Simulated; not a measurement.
Ionisation ladder of argon, from Ar IV to Ar VII. Each ion is in the ground configuration listed by NIST, and IE = E(next ion) - E(this ion). Calculated with a radial shooting solver on a logarithmic mesh with Libxc functionals: scalar-relativistic Kohn-Sham, PBEsol, spin-unpolarised, spherical densities, finite nucleus; Fermi nuclear charge, rms radius 3.4274 fm.

species  configuration  E (hartree)  IE, Delta-SCF (eV)  -e(HOMO) (eV)  HOMO  <r> HOMO (bohr)  IE, NIST (eV)       kind  error (eV)
Ar IV     [Ne] 3s2 3p3   -525.28100              57.573         49.876    3p             1.40           59.6  semi-emp.      -2.007
Ar V      [Ne] 3s2 3p2   -523.16523              73.605         65.443    3p             1.34           74.8  semi-emp.      -1.235
Ar VI     [Ne] 3s2 3p1   -520.46029              90.455         81.916    3p             1.28          91.29       exp.      -0.835
Ar VII        [Ne] 3s2   -517.13612              125.00         115.95    3s             1.19          124.4  semi-emp.        +0.6

Reference values: NIST Atomic Spectra Database (exp. = measured, semi-emp. = semi-empirical, theory = theoretical value adopted there). Errors are taken from the NIST values before rounding. The ionisation energy per charge of the ion left behind rises most, in proportion, at Ar VII ([Ne] 3s2), from 15.076 to 17.857 eV. Against the entries that are not theoretical the mean signed error is -1.4 % and the largest -3.4 %. Spin polarisation and multiplet splitting are left out, so open shells lie too high by an amount that depends on their filling.

Beside tabulated values, note that spin-unpolarised runs miss the spin-polarisation part of the exchange energy of open shells.

Time and hardware: 5 timed runs behind this needed 0.06 to 3.8 s of wall time each (median 0.06 s), on one thread (processor not recorded).
